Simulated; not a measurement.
C2H9NSi, closed shell: at a first-order saddle point.

in.yaml

```yaml
crystal:
  periodic: [false, false, false]
  atoms:
    - {symbol: Si, position_ang: [-0.303248, 1.516131, 0.526773]}
    - {symbol: H, position_ang: [1.243231, 1.426235, -0.787839]}
    - {symbol: N, position_ang: [-0.338917, -0.198500, 0.055175]}
    - {symbol: C, position_ang: [0.152165, -1.167929, 1.027247]}
    - {symbol: C, position_ang: [-0.137969, -0.475925, -1.223747]}
    - {symbol: H, position_ang: [1.177601, 0.796427, -1.380051]}
    - {symbol: H, position_ang: [-1.238589, 2.175171, -0.436313]}
    - {symbol: H, position_ang: [-0.996372, 1.519591, 1.858310]}
    - {symbol: H, position_ang: [1.208177, -1.394274, 0.853753]}
    - {symbol: H, position_ang: [0.039083, -0.767220, 2.033281]}
    - {symbol: H, position_ang: [-0.426222, -2.091605, 0.953583]}
    - {symbol: H, position_ang: [-0.670797, 0.092380, -1.973461]}
    - {symbol: H, position_ang: [0.291856, -1.430681, -1.506711]}
basis:
  gaussian: {orbitals: def2-TZVPP}
hamiltonian: {xc: {name: r2SCAN0}, dispersion: d4}
```

Run by:

```bash
dft run in.yaml --threads 4 --pin off --events-out ev --progress --plain --max-ram 9574MiB
```

Output of the program:

```
Functional definition: r2SCAN0
  name "r2SCAN0"
  cite "Bursch, Neugebauer, Ehlert & Grimme, J. Chem. Phys. 156, 134105 (2022) doi:10.1063/5.0086040"
  cite "Furness, Kaplan, Ning, Perdew & Sun, J. Phys. Chem. Lett. 11, 8208 (2020) doi:10.1021/acs.jpclett.0c02405"
  cite "Furness, Kaplan, Ning, Perdew & Sun, J. Phys. Chem. Lett. 11, 9248 (2020) doi:10.1021/acs.jpclett.0c03077"
  parent r2scan
  parameter a = 0.25
  parameter k0 = 0.174
  parameter k1 = 0.065
  parameter a1 = 4.9479
  exchange = (1 - a)*r2scan_x(k0 = k0, k1 = k1, a1 = a1) + a*exact_x
  correlation = r2scan_c
1337 factors; their error is unknown
mean field evaluation 1: about -11573.5607 eV, gradient 6.3e1 eV
mean field evaluation 2: about -11554.2247 eV, gradient 1.0e2 eV
mean field evaluation 4: about -11583.5082 eV, gradient 8.2e0 eV
mean field evaluation 8: about -11583.6469 eV, gradient 3.6e-1 eV
mean field evaluation 16: about -11583.6552 eV, gradient 1.6e-4 eV
mean field -11583.65516462 eV, -425.6914756164 hartree, gradient 5.8e-5 eV, S^2 0.000000; 0 other end points of the search recorded, 0 dependent functions left out
reference -11583.65517515 eV, -425.6914760034 hartree; 21, 21 occupied and 240, 240 virtual orbitals, 1337 factors
Total energy: -11583.74170068 eV, -425.6946557578 hartree
```

The lines “mean field evaluation” count trial sets of orbitals through the whole run, from several starts and some on an approximate energy, so they need not fall steadily or lie above the final value.

Hardware: 4 CPU threads of an Arm Neoverse V2, shared host. Wall time about 3.5 s.
